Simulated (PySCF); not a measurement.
**Magnetic susceptibility: SMILES C(=C(/C#C)Br)/Br, C₄H₂Br₂**

Molfile (atoms numbered from 1):
```
C4H2Br2
     RDKit          3D

  8  7  0  0  0  0  0  0  0  0999 V2000
    1.6995    1.2784    0.5630 C   0  0  0  0  0  0  0  0  0  0  0  0
    0.8792    0.4051    0.4731 C   0  0  0  0  0  0  0  0  0  0  0  0
   -0.0488   -0.6408    0.3731 C   0  0  0  0  0  0  0  0  0  0  0  0
    0.6862   -2.4126    0.4632 Br  0  0  0  0  0  0  0  0  0  0  0  0
   -1.3675   -0.5080    0.2244 C   0  0  0  0  0  0  0  0  0  0  0  0
   -2.1985    1.1771    0.1241 Br  0  0  0  0  0  0  0  0  0  0  0  0
    2.3983    2.0570    0.6390 H   0  0  0  0  0  0  0  0  0  0  0  0
   -2.0395   -1.3468    0.1505 H   0  0  0  0  0  0  0  0  0  0  0  0
  1  2  3  0
  2  3  1  0
  3  4  1  0
  3  5  2  0
  5  6  1  0
  1  7  1  0
  5  8  1  0
M  END
```

Method used: GIAO BHandHLYP/pcSseg-1 magnetisability, rotational g tensor and spin-rotation constants, non-relativistic, gas phase (PySCF 2.14.0). Geometry: GFN2-xTB.

The calculation is non-relativistic, which matters for the atoms heavier than Zn.

Problem. What are the magnetisability and the molar susceptibility?

Solution. Isotropic -1461 × 10⁻³⁰ J/T², or -88.0 × 10⁻⁶ cm³/mol; principal values -1549, -1454, -1379 × 10⁻³⁰ J/T², anisotropy 148 × 10⁻³⁰ J/T² (root of half the summed squared differences of the principal values). The susceptibility is in cgs units.

Problem. Split it along the inertial axes a, b, c into diamagnetic and paramagnetic parts about the centre of mass, with the quadrupole moment.

Solution. 
| axis | χ (10⁻⁶ cm³/mol) | diamagnetic (10⁻⁶ cm³/mol) | paramagnetic (10⁻⁶ cm³/mol) | summed x² of all electrons (Å²) | quadrupole Θ (D Å) |
| --- | --- | --- | --- | --- | --- |
| a | -92.7 | -483.9 | 391.1 | 388.8 | -3.76 |
| b | -83.6 | -1704.5 | 1620.9 | 101.1 | +10.66 |
| c | -87.5 | -2078.7 | 1991.1 | 12.9 | -6.90 |

Anisotropies 2χaa − χbb − χcc = -14.3 and 2χbb − χaa − χcc = +13.1 × 10⁻⁶ cm³/mol. Θ is traceless in Buckingham's convention.

Problem. And the rotational g tensor?

Solution. 
| axis | rotational constant (GHz) | g | nuclear part | electronic part |
| --- | --- | --- | --- | --- |
| a | 3.0578 | -0.0096 | 0.5523 | -0.5619 |
| b | 0.5962 | -0.0068 | 0.4472 | -0.4540 |
| c | 0.4989 | -0.0024 | 0.4644 | -0.4667 |

Asymmetric top; isotopes 79Br, 12C, 1H; no vibrational averaging.

Timing: the PySCF run behind this (8 atoms in its input) took 20 s on one thread of Arm Neoverse V2, with a peak memory of 0.78 GiB. The host was shared with other jobs.
